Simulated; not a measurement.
Gas-phase electronic energies from the program, PBE0-D4/def2-TZVP geometries. CCSD(T)/CBS is the MP2 limit (def2-TZVPP, def2-QZVPP) plus CCSD(T) − MP2 in def2-TZVPP, frozen cores. This one scheme is used for every species. DFT in def2-TZVPP. B3LYP here is the variant with VWN-RPA as its local correlation; programs differ in this. Each species was taken in one conformer, which may not be the lowest.

Consider the ligand exchange at the Si–C bond: `CC[SiH](N)[SiH3]` + `C=N` → `C=N[SiH](N)[SiH3]` + `CC`.

(1) Is it downhill or uphill in electronic energy at CCSD(T)/CBS, and by how much? (Best estimate.)

(2) What do these levels give: r2SCAN-D4, PBE0-D4, B3LYP-D4, ωB97X-V, ωB97M-V, B2PLYP, B3LYP, HF/def2-TZVPP, MP2/def2-TZVPP, CCSD/def2-TZVPP, HF/CBS(def2), MP2/CBS(def2)? (Best estimate.)

Largest T1 diagnostic among the species: 0.013.

Results:

(1) Computed: Downhill: ΔE = -53.3 kJ/mol.

(2) The calculation gave: r2SCAN-D4 -56.6, PBE0-D4 -52.1, B3LYP-D4 -58.9, ωB97X-V -54.2, ωB97M-V -54.1, B2PLYP -60.8, B3LYP -62.3, HF/def2-TZVPP -68.1, MP2/def2-TZVPP -56.5, CCSD/def2-TZVPP -53.5, HF/CBS(def2) -68.9, MP2/CBS(def2) -57.3 kJ/mol.

The D4 term adds +3.4 kJ/mol with B3LYP and +2.0 kJ/mol with PBE0; it sums over pairs of atoms, weighted by their polarisabilities, and B3LYP, whose exchange is more repulsive, gets the larger term. In def2-TZVPP, CCSD(T) changes the Hartree–Fock value by +15.6 kJ/mol (the triples alone add +1.0 kJ/mol) and MP2 changes it by +11.6 kJ/mol.

Wall-clock times of runs on species here (5 to 16 atoms): PBE0-D4/def2-TZVPP single point (4 runs), 0.65 to 8 s each on 2 to 4 threads, plus one NVIDIA H100 GPU for one of the runs; CCSD(T)/def2-QZVPP single point (2 runs), 21 s to 4.8 min each on 2 threads. They ran on AMD EPYC 7R13 or Arm Neoverse V1 (where recorded). Some hosts and some GPUs were shared with other jobs. The program was a development build.
